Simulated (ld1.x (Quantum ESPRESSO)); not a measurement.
At (Z = 85), ultrasoft: configuration errors across variants

| Item | Value |
| --- | --- |
| Element | At (Z = 85) |
| Generator | ld1.x (Quantum ESPRESSO) 7.5 |
| Type | ultrasoft |
| Functional | LDA (PZ) |
| Relativity | scalar-relativistic |
| Frozen core | [Xe] 4f14 5d10 |
| Valence charge | 7 |
| Reference configuration | 6s2 6p5 |
| Partial waves | 6s (bound): rcut 1.45, rcutus 1.65 bohr; 6s channel at 0.35 Ry: rcut 1.45, rcutus 1.65 bohr; 6p (bound): rcut 1.85, rcutus 2.00 bohr; 6p channel at 4.2 Ry: rcut 1.85, rcutus 2.00 bohr; 6d channel at -0.05 Ry: rc 2.25 bohr |
| Local potential | the d channel |
| Core correction | Bessel-smoothed model core inside 1.60 bohr |
| Augmentation charge | built from norm-conserving waves at rcut, not smoothed further |

All-electron excitation energies from the reference (eV): (1) 6s2 6p4 10.692; (2) 6s2 6p3 29.654; (3) 6s2 6p2 57.609; (4) 6s2 6p4.5 4.365; (5) 6s1 6p5 24.333; (6) 6s1 6p6 12.982; (7) 6s2 6p1 95.131; (8) 6s2 6p5 spin -0.110; (9) 6s2 6p4 spin 10.181.

Spin tests fill each open shell by Hund’s rule, majority spin first.

The overlap operator is not positive definite (basis up to 400 Ry) in “base”, “waves 6s (bound): rcut 1.45, rcutus 1.68 bohr; 6s channel at 0.35 Ry: rcut 1.45, rcutus 1.68 bohr”, “waves 6s (bound): rcut 1.45, rcutus 1.90 bohr; 6s channel at 0.35 Ry: rcut 1.45, rcutus 1.90 bohr”, “waves 6s (bound): rcut 1.45, rcutus 2.12 bohr; 6s channel at 0.35 Ry: rcut 1.45, rcutus 2.12 bohr”, “waves 6s (bound): rcut 1.45, rcutus 2.42 bohr; 6s channel at 0.35 Ry: rcut 1.45, rcutus 2.42 bohr”. Such files are unfit for use, however small their errors in these radial tests.

3 further variants failed, have other tests or too few solved ones, and are left out.

Errors AE − PS in meV (a dash: test not solved or not reliable):

```tsv
change	(1)	(2)	(3)	(4)	(5)	(6)	(7)	(8)	(9)	bound ghosts
base	-11	-48	-139	-3.1	-53	-27	-321	-0.2	-12	not determined (overlap not positive)
waves 6s (bound): rcut 1.45, rcutus 1.68 bohr; 6s channel at 0.35 Ry: rcut 1.45, rcutus 1.68 bohr	-11	-48	-139	-3.1	-53	-27	-321	-0.2	-12	not determined (overlap not positive)
waves 6s (bound): rcut 1.45, rcutus 1.90 bohr; 6s channel at 0.35 Ry: rcut 1.45, rcutus 1.90 bohr	-11	-48	-139	-3.1	-53	-27	-321	-0.2	-12	not determined (overlap not positive)
waves 6s (bound): rcut 1.45, rcutus 2.12 bohr; 6s channel at 0.35 Ry: rcut 1.45, rcutus 2.12 bohr	-11	-48	-140	-3.1	-53	-27	-322	-0.2	-12	not determined (overlap not positive)
waves 6s (bound): rcut 1.45, rcutus 2.42 bohr; 6s channel at 0.35 Ry: rcut 1.45, rcutus 2.42 bohr	-11	-48	-140	-3.1	-53	-27	-323	-0.2	-12	not determined (overlap not positive)
```

Problem. Give the same row for: waves 6s (bound): rcut 1.45, rcutus 2.32 bohr; 6s channel at 0.35 Ry: rcut 1.45, rcutus 2.32 bohr.

Solution. -11, -48, -140, -3.1, -53, -27, -323, -0.2, -12; bound ghosts: not determined (overlap not positive). Its overlap operator is not positive definite in a basis up to 400 Ry (lowest eigenvalue s -0.04, p -0.28), so the file is unfit for use: the generalised eigenproblem breaks down once the basis is large enough, and its test numbers describe a broken file.

Time and hardware: 6 timed runs behind this needed 1.7 to 2.2 s of wall time each (median 1.7 s), on one thread (processor not recorded).
